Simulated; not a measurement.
All-electron atom: the mendelevium ion Md14+ in [Hg] 5f6 6p1. Calculated with a radial shooting solver on a logarithmic mesh with Libxc functionals: scalar-relativistic Kohn-Sham, LB94 model potential, spin-polarised, spherical densities, finite nucleus; open shells are filled with parallel spins first (spin-orbit coupling, left out, can overturn this in heavy ions); Fermi nuclear charge, rms radius 5.89 fm (estimated from 0.836 A^(1/3) + 0.57 fm).

X-ray form factor f0, the Fourier transform of the density (f0(0) = 87):

sin(theta)/lambda (1/angstrom)  f0 (electrons)
0.05                                    86.603
0.1                                     85.436
0.15                                    83.573
0.2                                     81.124
0.25                                    78.224
0.3                                     75.018
0.4                                     68.222
0.5                                     61.618
0.6                                     55.699
0.8                                     46.340
1                                       39.609
1.25                                    33.328
1.5                                     28.297
2                                       20.622

Timing: the calculation behind this took 0.31 s of wall time on one thread (processor not recorded).
